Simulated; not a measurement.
All-electron atom: Ar6+ in [He] 2s1.75 2p6 3s2 4f0.25 (fractional occupations, a model configuration).

Method: scalar-relativistic Kohn-Sham, BLYP, spin-polarised, spherical densities, point nucleus; open shells are filled with parallel spins first; computed with a radial shooting solver on a logarithmic mesh with Libxc functionals.

Energy parts (hartree):
| part | energy |
|---|---|
| total | -514.62722 |
| kinetic | 517.53429 |
| electron-nucleus | -1173.92348 |
| Hartree | 169.25167 |
| exchange-correlation | -27.48970 |

Orbitals (lengths in bohr, moments of r in powers of bohr; <r^-3> diverges for s and p1/2):
1s up: occ. 1; eigenvalue (hartree) -119.6229; <r^2> 0.009877; <r> 0.08568
1s down: occ. 1; eigenvalue (hartree) -119.5996; <r^2> 0.009878; <r> 0.08569
2s up: occ. 1; eigenvalue (hartree) -15.42578; <r^2> 0.1984; <r> 0.4094
2s down: occ. 0.75; eigenvalue (hartree) -15.38404; <r^2> 0.1987; <r> 0.4097
2p up: occ. 3; eigenvalue (hartree) -13.01168; <r^-3> 130.8; <r^2> 0.1695; <r> 0.3701
2p down: occ. 3; eigenvalue (hartree) -12.97431; <r^-3> 130.8; <r^2> 0.1697; <r> 0.3703
3s up: occ. 1; eigenvalue (hartree) -4.39692; <r^2> 1.557; <r> 1.169
3s down: occ. 1; eigenvalue (hartree) -4.38638; <r^2> 1.557; <r> 1.169
3p up: occ. 0; eigenvalue (hartree) -3.77364; <r^-3> 19.99; <r^2> 1.696; <r> 1.213
3p down: occ. 0; eigenvalue (hartree) -3.76378; <r^-3> 20.04; <r^2> 1.696; <r> 1.213
4s up: occ. 0; eigenvalue (hartree) -2.00284; <r^2> 6.562; <r> 2.417
4s down: occ. 0; eigenvalue (hartree) -1.99484; <r^2> 6.533; <r> 2.412
4f up: occ. 0.25; eigenvalue (hartree) -1.34804; <r^-3> 0.1410; <r^2> 7.254; <r> 2.546

The highest occupied level is 4f up at -36.682 eV. The configuration is held as typed, so some empty levels lie below it. The density falls to 0.001 e/bohr^3 at r = 2.87 bohr. Spin moment in Bohr magnetons: 0.5. Summed over all electrons, <r^2> = 6.312 bohr^2, which gives a Langevin (diamagnetic) susceptibility term of -5 x 10^-6 cm^3/mol.

Run time: the calculation behind this needed 0.08 s of wall time on one thread (processor not recorded).
